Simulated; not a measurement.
`CC/C=[CH]/[AlH2]`, relaxed with RKS PBE-D4/def2-SVP in the Gaussian-basis code of the program from a rough embedded geometry. The force threshold is 0.03 eV/Å; the program also tests the step.

The species carries charge 0 and has multiplicity 1.

Start:

```xyz
14

C     1.538    1.297   -0.465
C     1.457   -0.021    0.156
C     0.134   -0.642   -0.093
C    -1.034   -0.253    0.578
Al   -2.731   -1.082    0.239
H     0.765    2.051   -0.051
H     1.324    1.255   -1.574
H     2.509    1.779   -0.313
H     1.612    0.049    1.221
H     2.236   -0.683   -0.291
H     0.064   -1.546   -0.750
H    -0.978    0.615    1.194
H    -4.040   -0.478    0.930
H    -2.855   -2.341   -0.781
```

(1) By how much does the energy fall, and how many steps does the optimiser take? (Estimate.)

(2) Which bonds change most? (An estimate is asked.)

(3) Give the relaxed structure. (An estimate is asked.)

Results:

(1) The program gave: 37.54 kJ/mol, in 17 steps, 1 of them rejected.

(2) The program gave: C1–C2 from 1.459 to 1.537 Å; C1–H6 from 1.156 to 1.109 Å; C4–H12 from 1.065 to 1.110 Å; C3–C4 from 1.402 to 1.360 Å.

(3) Computed: 
```xyz
14

C     1.733    1.240   -0.727
C     1.326    0.148    0.276
C    -0.037   -0.420   -0.005
C    -1.110   -0.416    0.831
Al   -2.805   -1.178    0.259
H     1.042    2.107   -0.677
H     1.715    0.858   -1.769
H     2.759    1.608   -0.523
H     1.360    0.541    1.314
H     2.071   -0.679    0.223
H    -0.144   -0.865   -1.017
H    -0.948    0.047    1.827
H    -4.103   -1.176    1.201
H    -2.860   -1.816   -1.213
```
